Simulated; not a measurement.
The numbers below are computed, except where a source is named.
All-electron atom: Og in [Rn] 5f14 6d10 7s2 7p6 (a chosen configuration; the ground configuration is not known). Level of theory: scalar-relativistic Kohn-Sham, PBE, spin-polarised, spherical densities, finite nucleus; Fermi nuclear charge, rms radius 6.14 fm (estimated from 0.836 A^(1/3) + 0.57 fm) (a radial shooting solver on a logarithmic mesh with Libxc functionals).

Unscreened Slater integrals over Kohn-Sham orbitals (hartree). They are taken over the spin-up orbitals.

integral,value
"F0(7p,7p)",0.33517
"F2(7p,7p)",0.18134
"F0(7p,7s)",0.38953
"G1(7p,7s)",0.18179
"F0(7p,6d)",0.41169
"F2(7p,6d)",0.13991
"G1(7p,6d)",0.053071
"G3(7p,6d)",0.044812
"F0(7p,6p)",0.42349
"F2(7p,6p)",0.10591
"G0(7p,6p)",0.015499
"G2(7p,6p)",0.021906
"F0(7s,7s)",0.50235
"F0(7s,6d)",0.56630
"G2(7s,6d)",0.18509
"F0(7s,6p)",0.59952
"G1(7s,6p)",0.079969
"F0(6d,6d)",0.69310
"F2(6d,6d)",0.37462
"F4(6d,6d)",0.25532
"F0(6d,6p)",0.77174
"F2(6d,6p)",0.39482
"G1(6d,6p)",0.45406
"G3(6d,6p)",0.28930
"F0(6p,6p)",0.89787
"F2(6p,6p)",0.49330

Cost: the run behind this needed 0.37 s (wall time) on one thread (processor not recorded).
